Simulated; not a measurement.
The gradient vanishes at this geometry of [SbH4]−.

```xyz
5

Sb     0.0000     0.0000     0.0000
H      1.7692     0.0000     0.0000
H      0.0000     1.7692     0.0000
H     -1.7692     0.0000     0.0000
H      0.0000    -1.7692     0.0000
```
Charge -1, spin multiplicity 1.

Q: A frequency calculation with PBE/def2-TZVPD with def2 ECPs, restricted follows. What does it show?

A: First-order saddle, 817i cm⁻¹. Modes (cm⁻¹): 817i, 642, 852, 852, 1092, 1421, 1597, 1597, 1760. The lowest imaginary mode moves mainly H2, H3, H4, H5. Stepping along it and relaxing lowers the energy by 87.0 kJ/mol: the bonds are kept, in a shape that is square pyramidal with the centre at the apex (that point against this one: H–Sb 1.84 against 1.77 Å; sorted bond angles differing by up to 46°), and the point group is then C4v (first-order saddle, 362i cm⁻¹). Further pushes lead 13.39 kJ/mol lower still, to a minimum (same bonds, four-coordinate with largest angles of 160° and 99°; C2v).
